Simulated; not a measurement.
Results of a calculation; reference values are marked as such.
Q: The mean radii <r> (bohr) of the occupied orbitals of an atom or ion are listed with their occupations. Code: a radial shooting solver on a logarithmic mesh with Libxc functionals. Model: Dirac Kohn-Sham, AM05, spin-unpolarised, spherical densities, point nucleus.

orbital  occ.      <r>
1s1/2       2  0.01554
2s1/2       2  0.06468
2p1/2       2  0.05293
2p3/2       4  0.06210
3s1/2       2   0.1682
3p1/2       2   0.1588
3p3/2       4   0.1755
3d3/2       4   0.1521
3d5/2       6   0.1572
4s1/2       2   0.3701
4p1/2       2   0.3705
4p3/2       4   0.4056
4d3/2       4   0.4081
4d5/2       6   0.4191
4f5/2       6   0.4261
5s1/2       2   0.8095
4f7/2       8   0.4321
5p1/2       2   0.8585
5p3/2       4   0.9463
5d3/2       4    1.146
5d5/2       6    1.184
6s1/2       1    1.972
6p1/2       2    2.312
6p3/2       1    2.590
7s1/2       1    4.938

Name the element and its charge. Open shells, if any, fill j = l - 1/2 first.

A: Z = 84, polonium, charge +1: Po+ in [Xe] 4f14 5d10 6s1 6p3 7s1. The 1s radius gives Z: for a bare nucleus <r> = (2 gamma + 1)/(2Z) with gamma = sqrt(1 - (Z/c)^2), 0.01536 bohr for Z = 84, and screening makes it slightly larger (0.01554 here). The occupations add up to 83, and the charge is Z minus that.

Cost: the calculation behind this took 0.28 s of wall time on one thread (processor not recorded).
